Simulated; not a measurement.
InMe3 (C₃H₉In), 13 atoms. Hardware: 2 threads of Intel Xeon Platinum 8488C on a shared host.

In the def2 sets In takes a core potential; there is no spin–orbit coupling. Correlated methods freeze 7 core orbitals; core or outer-core shells of In are correlated, in sets that lack core-valence functions.

Problem. How many basis functions does each of these runs have, and roughly what does it cost? r2SCAN-D4/def2-TZVP, charge 0 singlet, energy, from earlier orbitals; PBE0-D4/def2-SVP, charge 0 singlet, energy with a search over starts; MP2/def2-TZVP, charge 0 singlet, energy, from earlier orbitals; B2PLYP/def2-TZVP, charge 0 singlet, energy, from earlier orbitals; CAM-B3LYP-D4/def2-TZVP, charge 0 singlet, energy, from earlier orbitals; PBE-D4/def2-SVP, charge 0 singlet, relaxation, 5 steps; PBE0-D4/def2-SVP, charge 0 singlet, energy, from earlier orbitals; CCSD(T)/def2-SVP, charge 0 singlet, energy, from earlier orbitals; PBE-D4/def2-SVP, charge 0 singlet, energy, from earlier orbitals; BLYP-D4/def2-TZVP, charge 0 singlet, energy, from earlier orbitals; PBE0-D4/def2-TZVP, charge 0 singlet, energy, from earlier orbitals; PBE-D4/def2-TZVP, charge 0 singlet, energy and forces, from earlier orbitals.

Solution. Other jobs shared the machine, so times can vary by a factor of up to 3. A dash marks memory too small to be measured apart from the calling script's.

| run | functions | fitting or Cholesky vectors | wall time | peak host memory (GiB) |
| --- | --- | --- | --- | --- |
| PBE-D4/def2-SVP, charge 0 singlet, energy, from earlier orbitals | 113 | 1312 | 1.1 s | – |
| PBE0-D4/def2-SVP, charge 0 singlet, energy, from earlier orbitals | 113 | 1363 | 1.5 s | – |
| BLYP-D4/def2-TZVP, charge 0 singlet, energy, from earlier orbitals | 197 | 1324 | 2.3 s | – |
| PBE0-D4/def2-SVP, charge 0 singlet, energy with a search over starts | 113 | 1363 | 2.5 s | – |
| PBE-D4/def2-TZVP, charge 0 singlet, energy and forces, from earlier orbitals | 197 | 1324 | 2.6 s | – |
| PBE0-D4/def2-TZVP, charge 0 singlet, energy, from earlier orbitals | 197 | 1417 | 3 s | – |
| CAM-B3LYP-D4/def2-TZVP, charge 0 singlet, energy, from earlier orbitals | 197 | 1401 | 3.3 s | – |
| r2SCAN-D4/def2-TZVP, charge 0 singlet, energy, from earlier orbitals | 197 | 1324 | 3.4 s | – |
| MP2/def2-TZVP, charge 0 singlet, energy, from earlier orbitals | 197 | 1529 | 4.1 s | – |
| B2PLYP/def2-TZVP, charge 0 singlet, energy, from earlier orbitals | 197 | 1529 | 4.9 s | – |
| PBE-D4/def2-SVP, charge 0 singlet, relaxation, 5 steps | 113 | 1312 | 5.5 s | – |
| CCSD(T)/def2-SVP, charge 0 singlet, energy, from earlier orbitals | 113 | 1251 | 14 s | 0.66 |
